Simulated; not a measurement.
Consider the ligand exchange at the Al–C bond: `[AlH2][CH2]C(Cl)Cl` + `N=CO` → `N=C[O][AlH2]` + `CC(Cl)Cl`.

Computed with an electronic-structure code on PBE0-D4/def2-TZVP structures; ΔE is electronic, products minus reactants. CCSD(T)/CBS is the MP2 limit (def2-TZVPP, def2-QZVPP) plus CCSD(T) − MP2 in def2-TZVPP, frozen cores. This one scheme is used for every species. Functionals use def2-TZVPP. Each species was taken in one conformer, which may not be the lowest. Close contacts that the SMILES don't draw, and that count in the energies: Cl···Al 2.53 Å in `[AlH2][CH2]C(Cl)Cl`.

Task: Is it downhill or uphill in electronic energy at CCSD(T)/CBS, and by how much? (An estimate is asked.)

Result: Computed: Downhill: ΔE = -110.2 kJ/mol.

Task: What do these levels give: ωB97X-V, PBE0, MP2/def2-TZVPP, CCSD/def2-TZVPP, HF/def2-QZVPP, MP2/CBS(def2)? (An estimate is asked.)

Result: Computed: ωB97X-V -107.5, PBE0 -97.8, MP2/def2-TZVPP -109.8, CCSD/def2-TZVPP -115.7, HF/def2-QZVPP -140.7, MP2/CBS(def2) -109.9 kJ/mol.

Largest T1 diagnostic among the species: 0.015.

In def2-TZVPP, CCSD(T) changes the Hartree–Fock value by +29.0 kJ/mol (the triples alone add +5.6 kJ/mol) and MP2 changes it by +29.3 kJ/mol. From PBE to PBE0 (25 % exact exchange), in def2-TZVPP and without D4, ΔE moves by −5.4 kJ/mol. The D4 term adds +5.4 kJ/mol with B3LYP and +2.9 kJ/mol with PBE0; it sums over pairs of atoms, weighted by their polarisabilities, and B3LYP, whose exchange is more repulsive, gets the larger term.

B3LYP here is the variant with VWN-RPA as its local correlation; programs differ in this.

Wall-clock times of runs on species here (6 to 10 atoms): PBE0-D4/def2-TZVPP single point (4 runs), 0.85 to 4 s each on 2 to 4 threads; MP2/def2-QZVPP single point (3 runs), 16 to 24 s each on 2 to 4 threads; CCSD(T)/def2-TZVPP single point (4 runs), 8 s to 2.5 min each on 2 to 4 threads; CCSD(T)/def2-QZVPP single point, 9.2 min on 2 threads. They ran on Arm Neoverse V1 or Arm Neoverse V2. The hosts were shared, so the times are rough. The program was a development build.
